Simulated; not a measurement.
Kinetic energies: the exact non-interacting value of the Kohn-Sham orbitals and orbital-free approximations, in hartree. Species: Nb13+ [Ar] 3d10; Bi [Hg] 6p3; Mn+ [Ar] 3d5 4s1. All-electron calculation, non-relativistic Kohn-Sham, PBE, spin-polarised, spherical densities, point nucleus. Program: a radial shooting solver on a logarithmic mesh with Libxc functionals. Every spin shell is full or empty, so the densities are truly spherical. Functionals are evaluated on that one density, not self-consistently.

functional        Nb13+       Bi      Mn+
exact           3697.17  20094.7  1149.59
Thomas-Fermi     3488.4    19180   1073.6
von Weizsacker   1672.8   7025.5   606.38
TF + vW          5161.2    26205   1679.9
TF + vW/9        3674.2    19960   1140.9
TF + vW/5        3822.9    20585   1194.8
LC94             3701.5    20101   1149.5
APBEK            3703.8    20106   1150.7
Perdew 92        3674.6    19962   1141.1
Pearson          3660.5    19930   1134.4
LKT              4487.7    23249   1442.5
PG1              4323.8    22553   1383.2
DePristo-Kress   3696.9    20057   1148.8
Ernzerhof        3687.9    20002   1146.2

Timing: 3 timed runs behind this needed 0.2 to 0.46 s of wall time each, on one thread (processor not recorded).
